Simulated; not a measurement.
Reaction (redistribution): `OBF` + `SC[SiH2][SbH2]` → `O[BH][SbH2]` + `F[SiH2]CS`

Computed with an electronic-structure code on PBE0-D4/def2-TZVP structures; ΔE is electronic, products minus reactants. CBS: MP2 limit from def2 TZ/QZ plus the TZ coupled-cluster correction, frozen cores. This one scheme is used for every species. def2 core potentials past Kr. For Sb outer-core shells are correlated without core-valence functions, which leaves a few kJ/mol of doubt a bond. One conformer a species, not always the lowest.

```csv
species,HF/CBS(def2) energy (Eh)
`OBF`,-200.36756
`SC[SiH2][SbH2]`,-967.72627
`O[BH][SbH2]`,-341.20996
`F[SiH2]CS`,-826.86534
```

Task: Work out ΔE.

Result: ΔE = (-341.20996) + (-826.86534) − (-200.36756) − (-967.72627) = 0.01853 Eh = +0.50 eV. CCSD(T)/CBS gives +0.54 eV.

Largest T1 diagnostic among the species: 0.015.

The D4 term adds +0.04 eV with B3LYP and +0.03 eV with PBE0; it sums over pairs of atoms, weighted by their polarisabilities, and B3LYP, whose exchange is more repulsive, gets the larger term.

B3LYP here is the variant with VWN-RPA as its local correlation; programs differ in this.

Wall-clock times of runs on species here (5 to 11 atoms): PBE0-D4/def2-TZVP relaxation (4 runs), 15 to 36 s each on 2 to 4 threads; PBE0-D4/def2-TZVP vibrational analysis (3 runs), 33 s to 1.8 min each on 2 threads. They ran on AMD EPYC 7B13 or Arm Neoverse V1 (where recorded). Some hosts were shared with other jobs. The program was a development build.
